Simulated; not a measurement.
Results at the PBE0-D4/def2-TZVP geometry: size of the dipole moment (ωB97M-V/def2-TZVPP) 1.94 D; LUMO energy (B3LYP/def2-TZVPP) -1.81 eV; LUMO energy (ωB97M-V/def2-TZVPP) -0.23 eV.

Each molecule was computed in one conformer, which needn't be the lowest.

Question: Which molecule gave them?
A. `[CH3][Y]([CH3])[Cl]`
B. `C[N](C)[Y]([NH2])[F]`
C. `[CH3][Y]([F])[F]`
D. `C[O][Y]([NH2])[Cl]`

Answer: B. The others give `C[O][Y]([NH2])[Cl]`: 2.97, -2.07, -0.43; `[CH3][Y]([CH3])[Cl]`: 3.99, -2.45, -0.97; `[CH3][Y]([F])[F]`: 2.97, -2.54, -0.98.

B3LYP here is the variant with VWN-RPA as its local correlation; programs differ in this.

Wall times of runs on species here: PBE0-D4/def2-TZVP vibrational analysis (3 runs), 35 s to 9.1 min each. They ran on 4 threads of Arm Neoverse V2 (where recorded). Some shared hosts; development build.
